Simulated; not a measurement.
Consider the ligand exchange at the Sn–F bond: `C[S][Sn][F]` + H₂S → `C[S][Sn][SH]` + H–F.

Computed with an electronic-structure code on PBE0-D4/def2-TZVP structures; ΔE is electronic, products minus reactants. CCSD(T)/CBS is the MP2 limit (def2-TZVPP, def2-QZVPP) plus CCSD(T) − MP2 in def2-TZVPP, frozen cores. This one scheme is used for every species. Functionals use def2-TZVPP. B3LYP here is the variant with VWN-RPA as its local correlation; programs differ in this. def2 core potentials past Kr. For Sn outer-core shells are correlated without core-valence functions, which leaves a few kJ/mol of doubt a bond. One conformer a species, not always the lowest.

(1) Is it downhill or uphill in electronic energy at CCSD(T)/CBS, and by how much? (An estimate is asked.)

(2) What do these levels give: r2SCAN-D4, B3LYP-D4, ωB97M-V, r2SCAN, PBE0, B3LYP, HF/def2-TZVPP, SCS-MP2/def2-TZVPP, CCSD/def2-TZVPP, CCSD(T)/def2-TZVPP, HF/def2-QZVPP, CCSD/CBS(def2)? (Best estimate.)

Largest T1 diagnostic among the species: 0.016.

Results:

(1) Computed: Downhill: ΔE = -3.4 kJ/mol.

(2) The program gave: r2SCAN-D4 5.4, B3LYP-D4 5.6, ωB97M-V 7.6, r2SCAN 6.9, PBE0 0.0, B3LYP 16.7, HF/def2-TZVPP 12.8, SCS-MP2/def2-TZVPP -0.9, CCSD/def2-TZVPP 0.3, CCSD(T)/def2-TZVPP -2.7, HF/def2-QZVPP 15.8, CCSD/CBS(def2) -0.3 kJ/mol.

From PBE to PBE0 (25 % exact exchange), in def2-TZVPP and without D4, ΔE moves by −7.3 kJ/mol. In def2-TZVPP, CCSD(T) changes the Hartree–Fock value by −15.6 kJ/mol (the triples alone add −3.1 kJ/mol) and MP2 changes it by −24.2 kJ/mol.

Wall-clock times of runs on species here (2 to 8 atoms): B97M-V/def2-TZVPP single point (3 runs), 0.45 to 13 s each; PBE0-D4/def2-TZVP vibrational analysis (3 runs), 1.2 s to 2.3 min each; wB97M-V/def2-TZVPP single point (4 runs), 0.55 to 16 s each; MP2/def2-QZVPP single point, 21 s. They ran on 2 threads of AMD EPYC 7R13 (where recorded). Some hosts were shared, and the program was a development build.
